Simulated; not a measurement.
Results of a calculation; reference values are marked as such.
All-electron atom: No2+ in [Rn] 5f12.5 6d0.5 7s0.5 7p0.5 (fractional occupations, a model configuration).

Level of theory: scalar-relativistic Kohn-Sham, PBE, spin-unpolarised, spherical densities, finite nucleus; Fermi nuclear charge, rms radius 5.9 fm (estimated from 0.836 A^(1/3) + 0.57 fm) (a radial shooting solver on a logarithmic mesh with Libxc functionals).

Energy parts (hartree):
| part | energy |
|---|---|
| total | -36540.3034 |
| kinetic | 45155.3414 |
| electron-nucleus | -94437.5004 |
| Hartree | 13312.3810 |
| exchange-correlation | -570.5253 |

Orbitals (lengths in bohr, moments of r in powers of bohr; r(90%) holds 90 % of the orbital's charge):
| orbital | occ. | eigenvalue (hartree) | <r> | r(90%) |
|---|---|---|---|---|
| 1s | 2 | -5511.095 | 0.01161 | 0.0218 |
| 2s | 2 | -1074.529 | 0.04870 | 0.0765 |
| 2p | 6 | -855.6332 | 0.04692 | 0.0770 |
| 3s | 2 | -280.5591 | 0.1261 | 0.186 |
| 3p | 6 | -221.1747 | 0.1329 | 0.199 |
| 3d | 10 | -177.6763 | 0.1216 | 0.188 |
| 4s | 2 | -76.19393 | 0.2703 | 0.386 |
| 4p | 6 | -56.88280 | 0.2959 | 0.426 |
| 4d | 10 | -40.30292 | 0.3056 | 0.450 |
| 4f | 14 | -23.75449 | 0.2945 | 0.451 |
| 5s | 2 | -18.33923 | 0.5454 | 0.768 |
| 5p | 6 | -12.10496 | 0.6206 | 0.880 |
| 5d | 10 | -6.36543 | 0.7138 | 1.03 |
| 6s | 2 | -3.23064 | 1.188 | 1.69 |
| 6p | 6 | -1.76642 | 1.499 | 2.16 |
| 5f | 12.5 | -1.13878 | 0.9954 | 1.57 |
| 7s | 0.5 | -0.69965 | 2.972 | 4.25 |
| 6d | 0.5 | -0.62608 | 2.348 | 3.56 |
| 7p | 0.5 | -0.45076 | 3.934 | 5.62 |

The highest occupied level is 7p at -12.266 eV. The electron density at the nucleus is 1.637e+07 e/bohr^3 (large components only).

The calculation behind this took 0.26 s of wall time on one thread (processor not recorded).
